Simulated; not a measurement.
Relaxation of GeF2Cl2 (start shape: square pyramidal with the centre at the apex). Method: PBE0/def2-TZVP, restricted as run.

Input:
```yaml
crystal:
  periodic: [false, false, false]
  atoms:
    - { symbol: Ge, position_ang: [0.086, 0.086, 0.7112] }
    - { symbol: F, position_ang: [1.7775, 0.086, -0.0775] }
    - { symbol: F, position_ang: [0.086, 1.7775, -0.0775] }
    - { symbol: Cl, position_ang: [-2.0355, 0.086, -0.2781] }
    - { symbol: Cl, position_ang: [0.086, -2.0355, -0.2781] }
basis:
  gaussian: { orbitals: def2-TZVP }
hamiltonian:
  xc: pbe0
magnetization:
  spin_polarized: false
relax:
  f_tol: 0.004
  max_steps: 150
  escape_saddle: false
```

Output:

```
[...]
integrals: 0.13 GiB planned
1249 factors; their error is unknown
mean field: 1.22 GiB planned
mean field evaluation 1: about -86971.9902 eV, gradient 6.1e1 eV
mean field evaluation 2: about -86912.7371 eV, gradient 1.8e2 eV
mean field evaluation 4: about -86977.8659 eV, gradient 1.7e1 eV
mean field evaluation 8: about -86978.9018 eV, gradient 3.8e-1 eV
mean field evaluation 16: about -86979.2685 eV, gradient 5.5e-3 eV
mean field -86979.26845781 eV, -3196.4291591588 hartree, gradient 2.6e-5 eV, S^2 0.000000; 1 other end points of the search recorded, 0 dependent functions left out
the calculation of the forces begins
reference -86979.26848037 eV, -3196.4291599879 hartree; 42, 42 occupied and 142, 142 virtual orbitals, 1249 factors
relax step   1: F+E_penalty+E_count = -86979.26845781 eV  Δ(F+E_penalty+E_count) = +0.000e0 eV  max|allowed force component| = 7.551e0 eV/Å  Δτ_max = 0.0000 Å  (56 SCF iters, accepted)
these checks for a lower state are left out or cut short: starts, cluster_reference, orbital_swaps, neighbouring_geometries, increment
integrals: 0.13 GiB planned
1249 factors; their error is unknown
mean field: 1.22 GiB planned
mean field evaluation 32: about -86980.7673 eV, gradient 1.7e-1 eV
mean field -86980.76728473 eV, -3196.4842400321 hartree, gradient 1.5e-5 eV, S^2 0.000000; 0 other end points of the search recorded, 0 dependent functions left out
the calculation of the forces begins
reference -86980.76730726 eV, -3196.4842408600 hartree; 42, 42 occupied and 142, 142 virtual orbitals, 1249 factors
relax step   2: F+E_penalty+E_count = -86980.76728473 eV  Δ(F+E_penalty+E_count) = -1.499e0 eV  max|allowed force component| = 5.637e0 eV/Å  Δτ_max = 0.1946 Å  (43 SCF iters, accepted)
these checks for a lower state are left out or cut short: starts, cluster_reference, orbital_swaps, neighbouring_geometries, increment
integrals: 0.13 GiB planned
1249 factors; their error is unknown
mean field: 1.22 GiB planned
mean field -86981.82360384 eV, -3196.5230590436 hartree, gradient 1.2e-5 eV, S^2 0.000000; 0 other end points of the search recorded, 0 dependent functions left out
the calculation of the forces begins
reference -86981.82362671 eV, -3196.5230598839 hartree; 42, 42 occupied and 142, 142 virtual orbitals, 1249 factors
relax step   3: F+E_penalty+E_count = -86981.82360384 eV  Δ(F+E_penalty+E_count) = -1.056e0 eV  max|allowed force component| = 3.406e0 eV/Å  Δτ_max = 0.2000 Å  (39 SCF iters, accepted)
these checks for a lower state are left out or cut short: starts, cluster_reference, orbital_swaps, neighbouring_geometries, increment
integrals: 0.13 GiB planned
1249 factors; their error is unknown
mean field: 1.22 GiB planned
mean field -86982.40159082 eV, -3196.5442996734 hartree, gradient 2.3e-5 eV, S^2 0.000000; 0 other end points of the search recorded, 0 dependent functions left out
the calculation of the forces begins
reference -86982.40161337 eV, -3196.5443005021 hartree; 42, 42 occupied and 142, 142 virtual orbitals, 1249 factors
relax step   4: F+E_penalty+E_count = -86982.40159082 eV  Δ(F+E_penalty+E_count) = -5.780e-1 eV  max|allowed force component| = 1.155e0 eV/Å  Δτ_max = 0.1950 Å  (36 SCF iters, accepted)
these checks for a lower state are left out or cut short: starts, cluster_reference, orbital_swaps, neighbouring_geometries, increment
integrals: 0.13 GiB planned
1249 factors; their error is unknown
mean field: 1.22 GiB planned
mean field -86982.49884202 eV, -3196.5478735891 hartree, gradient 9.5e-6 eV, S^2 0.000000; 0 other end points of the search recorded, 0 dependent functions left out
the calculation of the forces begins
reference -86982.49886421 eV, -3196.5478744043 hartree; 42, 42 occupied and 142, 142 virtual orbitals, 1249 factors
relax step   5: F+E_penalty+E_count = -86982.49884202 eV  Δ(F+E_penalty+E_count) = -9.725e-2 eV  max|allowed force component| = 2.258e-1 eV/Å  Δτ_max = 0.1014 Å  (31 SCF iters, accepted)
these checks for a lower state are left out or cut short: starts, cluster_reference, orbital_swaps, neighbouring_geometries, increment
integrals: 0.13 GiB planned
1249 factors; their error is unknown
mean field: 1.22 GiB planned
mean field evaluation 64: about -86982.1388 eV, gradient 1.3e0 eV
mean field -86982.50187680 eV, -3196.5479851150 hartree, gradient 2.2e-5 eV, S^2 0.000000; 0 other end points of the search recorded, 0 dependent functions left out
the calculation of the forces begins
reference -86982.50189893 eV, -3196.5479859285 hartree; 42, 42 occupied and 142, 142 virtual orbitals, 1249 factors
relax step   6: F+E_penalty+E_count = -86982.50187680 eV  Δ(F+E_penalty+E_count) = -3.035e-3 eV  max|allowed force component| = 2.675e-2 eV/Å  Δτ_max = 0.0147 Å  (30 SCF iters, accepted)
these checks for a lower state are left out or cut short: starts, cluster_reference, orbital_swaps, neighbouring_geometries, increment
integrals: 0.13 GiB planned
1249 factors; their error is unknown
mean field: 1.22 GiB planned
mean field -86982.50190008 eV, -3196.5479859704 hartree, gradient 9.0e-5 eV, S^2 0.000000; 0 other end points of the search recorded, 0 dependent functions left out
the calculation of the forces begins
reference -86982.50192221 eV, -3196.5479867839 hartree; 42, 42 occupied and 142, 142 virtual orbitals, 1249 factors
relax step   7: F+E_penalty+E_count = -86982.50190008 eV  Δ(F+E_penalty+E_count) = -2.328e-5 eV  max|allowed force component| = 1.137e-3 eV/Å  Δτ_max = 0.0010 Å  (23 SCF iters, accepted)
integrals: 0.13 GiB planned
1249 factors; their error is unknown
mean field: 1.22 GiB planned
mean field evaluation 96: about -86982.5019 eV, gradient 9.0e-5 eV
mean field -86982.50190008 eV, -3196.5479859704 hartree, gradient 9.0e-5 eV, S^2 0.000000; 1 other end points of the search recorded, 0 dependent functions left out
the calculation of the forces begins
reference -86982.50192221 eV, -3196.5479867839 hartree; 42, 42 occupied and 142, 142 virtual orbitals, 1249 factors
Total energy: -86982.50192221 eV, -3196.5479867839 hartree
Atom 0 at     0.062327     0.062327     0.007328 Å, force     0.000883     0.000883     0.000044 eV/Å
Atom 1 at     1.788614     0.094735     0.111412 Å, force    -0.000382     0.001137     0.000061 eV/Å
Atom 2 at     0.094735     1.788614     0.111412 Å, force     0.001137    -0.000382     0.000061 eV/Å
Atom 3 at    -2.081275     0.135599    -0.115076 Å, force    -0.000718    -0.000921    -0.000083 eV/Å
Atom 4 at     0.135599    -2.081275    -0.115076 Å, force    -0.000921    -0.000718    -0.000083 eV/Å
Dipole moment:    -0.175852    -0.175852    -0.020860 e Å
```

Vibrations at the relaxed geometry, end of the output:

```
the calculation of the forces begins
reference -86982.50190322 eV, -3196.5479860858 hartree; 42, 42 occupied and 142, 142 virtual orbitals, 1249 factors
WARN: phonons: modes at or below zero, which the zero-point energy, F, S and C_V leave out: 1, the lowest at -152.76 cm⁻¹ …
Total energy: -86982.50190311 eV, -3196.5479860821 hartree
Atom 0 at     0.062327     0.062327     0.007328 Å, force     0.000697     0.000697     0.000533 eV/Å
Atom 1 at     1.788614     0.094735     0.111412 Å, force    -0.000306     0.001110    -0.000074 eV/Å
Atom 2 at     0.094735     1.788614     0.111412 Å, force     0.001110    -0.000306    -0.000074 eV/Å
Atom 3 at    -2.081275     0.135600    -0.115076 Å, force    -0.000689    -0.000812    -0.000192 eV/Å
Atom 4 at     0.135600    -2.081275    -0.115076 Å, force    -0.000812    -0.000689    -0.000192 eV/Å
Dipole moment:    -0.175852    -0.175852    -0.020860 e Å
Vibrations: -152.76 211.70 229.39 270.33 369.04 373.59 419.45 693.43 727.20 cm⁻¹, zero-point energy 0.204210 eV
```

Outcome: the intended bonds are there, in a shape that is square planar, trans Cl/F, Cl/F; first-order saddle, 153i cm⁻¹. The symmetry of the start probably held the run here. Following the imaginary mode down leads 2.07 eV lower, to a minimum (same bonds, tetrahedral; C2v). Bonds are judged by distance (1.2 times the sum of covalent radii, 1.32 for bridging hydrogen, 1.5 where pieces are held stiffly; atoms across a flat four-ring of two O, N, S or halogen bridges, and doubly bridged s-block atoms, are not joined).
